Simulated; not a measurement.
The astatine anion At-, [Rn], held by a Watson sphere: a shell of charge +1 at radius R that stands for the Madelung well of a crystal (potential energy -1/R inside, -1/r outside, in hartree with lengths in bohr). Calculated with a radial shooting solver on a logarithmic mesh with Libxc functionals: scalar-relativistic Kohn-Sham, PBEsol, spin-polarised, spherical densities, finite nucleus; Fermi nuclear charge, rms radius of each element as measured or else 0.836 A^(1/3) + 0.57 fm. Response by self-consistent Sternheimer equations with the Hartree and adiabatic LDA kernel, the relativistic mass of each level held fixed and spin-orbit coupling left out. The sphere does not respond.

R (bohr)  e(5d) (eV)  e(6s) (eV)  e(6p) (eV)  <r> 6p (bohr)  sum of <r^2> (bohr^2)  X-ray form factor at sin(theta)/lambda = 0.2 1/angstrom  alpha (bohr^3)
2.92         -38.863     -19.272      -7.003          2.665                  85.76                                                   71.508           46.43
2.93         -38.853     -19.260      -6.994          2.666                  85.81                                                   71.508           46.55
3.7          -38.203     -18.412      -6.280          2.746                  89.15                                                   71.475           56.14
3.99         -37.972     -18.131      -6.010          2.768                  90.16                                                   71.472           59.81
4.72         -37.407     -17.492      -5.368          2.809                  92.12                                                   71.474           68.52
5.1          -37.131     -17.194      -5.064          2.823                  92.88                                                   71.476           72.60
5.63         -36.771     -16.817      -4.678          2.838                  93.69                                                   71.479           77.65

Cost: 7 timed runs behind this needed 0.36 to 0.46 s of wall time each (median 0.4 s), on one thread (processor not recorded).
